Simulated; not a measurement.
Values are calculated unless marked as measured or tabulated.
Ru, configuration [Kr] 4d7 5s1.

Level of theory: Dirac Kohn-Sham, LDA (Slater exchange, Perdew-Wang correlation), spin-unpolarised, spherical densities, finite nucleus; open shells fill j = l - 1/2 first; Fermi nuclear charge, rms radius 4.4809 fm (a radial shooting solver on a logarithmic mesh with Libxc functionals).

Energy parts (eV):
part                       energy
total                 -123186.048
kinetic                128149.093
electron-nucleus      -298125.647
Hartree                 50303.733
exchange-correlation    -3513.227

Orbitals (lengths in bohr, moments of r in powers of bohr; <r^-3> diverges for s and p1/2):
orbital,occ.,eigenvalue (eV),<r>,<r^-3>
1s1/2,2,-21896.11,0.03347,-
2s1/2,2,-3148.250,0.1455,-
2p1/2,2,-2911.028,0.1237,-
2p3/2,4,-2780.317,0.1285,2798
3s1/2,2,-553.8183,0.4032,-
3p1/2,2,-461.6907,0.3962,-
3p3/2,4,-439.4997,0.4069,481.9
3d3/2,4,-275.7501,0.3824,72.04
3d5/2,6,-271.4220,0.3859,68.34
4s1/2,2,-76.3205,1.018,-
4p1/2,2,-48.7951,1.106,-
4p3/2,4,-45.3608,1.138,74.52
4d3/2,4,-5.5522,1.692,5.577
4d5/2,3,-5.2288,1.721,5.195
5s1/2,1,-4.5005,3.341,-
5p1/2,0,-1.1111,4.904,-
5p3/2,0,-0.9928,5.101,2.534

The highest occupied level is 5s1/2 at -4.500 eV. Summed over all electrons, <r^2> = 53.03 bohr^2, which gives a Langevin (diamagnetic) susceptibility term of -42 x 10^-6 cm^3/mol. The electron density at the nucleus is 1.096e+05 e/bohr^3. The density falls to 0.001 e/bohr^3 at r = 4.50 bohr.

The run behind this took 0.12 s of wall time on one thread (processor not recorded).
